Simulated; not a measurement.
The numbers below are computed, except where a source is named.
All-electron atom: Hs4+ in [Rn] 5f14 6d4.

Code: a radial shooting solver on a logarithmic mesh with Libxc functionals. Model: scalar-relativistic Kohn-Sham, SCAN, spin-polarised, spherical densities, finite nucleus; open shells are filled with parallel spins first (spin-orbit coupling, left out, can overturn this in heavy ions); meta-GGA in the generalised Kohn-Sham scheme; Fermi nuclear charge, rms radius 5.97 fm (estimated from 0.836 A^(1/3) + 0.57 fm).

Energy parts (eV):
part                       energy
total                 -1157247.56
kinetic                1486433.63
electron-nucleus      -3039182.42
Hartree                 412813.67
exchange-correlation    -17312.43

Orbitals (lengths in bohr, moments of r in powers of bohr; r(max) is where P^2 peaks):
| orbital | occ. | eigenvalue (eV) | <r^2> | <r> | r(max) | <r^4> |
|---|---|---|---|---|---|---|
| 1s up | 1 | -174337.3 | 0.0001598 | 0.01051 | 0.005801 | 7.846e-08 |
| 1s down | 1 | -174337.3 | 0.0001598 | 0.01051 | 0.005801 | 7.846e-08 |
| 2s up | 1 | -34938.80 | 0.002332 | 0.04406 | 0.03680 | 9.783e-06 |
| 2s down | 1 | -34938.71 | 0.002332 | 0.04406 | 0.03680 | 9.783e-06 |
| 2p up | 3 | -26924.12 | 0.002340 | 0.04358 | 0.03346 | 0.00001108 |
| 2p down | 3 | -26924.01 | 0.002340 | 0.04358 | 0.03346 | 0.00001108 |
| 3s up | 1 | -9312.594 | 0.01509 | 0.1146 | 0.1059 | 0.0003460 |
| 3s down | 1 | -9312.559 | 0.01509 | 0.1146 | 0.1059 | 0.0003459 |
| 3p up | 3 | -7156.643 | 0.01763 | 0.1231 | 0.1132 | 0.0004872 |
| 3p down | 3 | -7156.596 | 0.01763 | 0.1231 | 0.1132 | 0.0004872 |
| 3d up | 5 | -5739.315 | 0.01499 | 0.1133 | 0.09365 | 0.0003900 |
| 3d down | 5 | -5739.226 | 0.01499 | 0.1133 | 0.09365 | 0.0003900 |
| 4s up | 1 | -2639.715 | 0.06766 | 0.2448 | 0.2348 | 0.006516 |
| 4s down | 1 | -2639.564 | 0.06766 | 0.2448 | 0.2348 | 0.006516 |
| 4p up | 3 | -1939.735 | 0.08378 | 0.2717 | 0.2594 | 0.01015 |
| 4p down | 3 | -1939.627 | 0.08378 | 0.2717 | 0.2594 | 0.01015 |
| 4d up | 5 | -1397.369 | 0.09050 | 0.2807 | 0.2621 | 0.01240 |
| 4d down | 5 | -1397.235 | 0.09049 | 0.2807 | 0.2621 | 0.01240 |
| 4f up | 7 | -879.6862 | 0.08295 | 0.2680 | 0.2222 | 0.01166 |
| 4f down | 7 | -879.5456 | 0.08294 | 0.2680 | 0.2222 | 0.01166 |
| 5s up | 1 | -687.4418 | 0.2664 | 0.4884 | 0.4710 | 0.09836 |
| 5s down | 1 | -686.9866 | 0.2666 | 0.4885 | 0.4709 | 0.09845 |
| 5p up | 3 | -458.3884 | 0.3510 | 0.5595 | 0.5351 | 0.1734 |
| 5p down | 3 | -458.0695 | 0.3511 | 0.5597 | 0.5353 | 0.1734 |
| 5d up | 5 | -264.2445 | 0.4576 | 0.6355 | 0.5895 | 0.3091 |
| 5d down | 5 | -263.9820 | 0.4567 | 0.6351 | 0.5899 | 0.3071 |
| 5f up | 7 | -86.4632 | 0.7529 | 0.8006 | 0.6679 | 0.9977 |
| 5f down | 7 | -85.8382 | 0.7392 | 0.7944 | 0.6673 | 0.9482 |
| 6s up | 1 | -147.6851 | 1.187 | 1.032 | 0.9571 | 1.988 |
| 6s down | 1 | -145.8196 | 1.170 | 1.025 | 0.9548 | 1.927 |
| 6p up | 3 | -90.9626 | 1.843 | 1.285 | 1.163 | 4.896 |
| 6p down | 3 | -88.0719 | 1.811 | 1.274 | 1.155 | 4.716 |
| 6d up | 4 | -45.9070 | 3.428 | 1.744 | 1.507 | 17.78 |

The highest occupied level is 6d up at -45.907 eV. The density falls to 0.001 e/bohr^3 at r = 3.38 bohr. For comparison, the ionisation energy in NIST's Atomic Spectra Database is 51.2 eV (semi-empirical). In exact Kohn-Sham theory the highest level is minus the ionisation energy, but local and semilocal functionals leave it too shallow, through self-interaction and a potential that decays too fast; potentials with the right tail come closer. The electron density at the nucleus is 2.819e+07 e/bohr^3 (large components only). Summed over all electrons, <r^2> = 47.69 bohr^2, which gives a Langevin (diamagnetic) susceptibility term of -37.8 x 10^-6 cm^3/mol. Spin moment in Bohr magnetons: 4. The spin density at the nucleus is -195.4 e/bohr^3 (1s -2.0, 2s -3.2, 3s 1.3, 4s 16.2, 5s 6.8, 6s -214.5).

Empty levels of this run are not shown, since the potential may be unsettled where no density lies.

Timing: the run behind this took 0.41 s of wall time on one thread (processor not recorded).
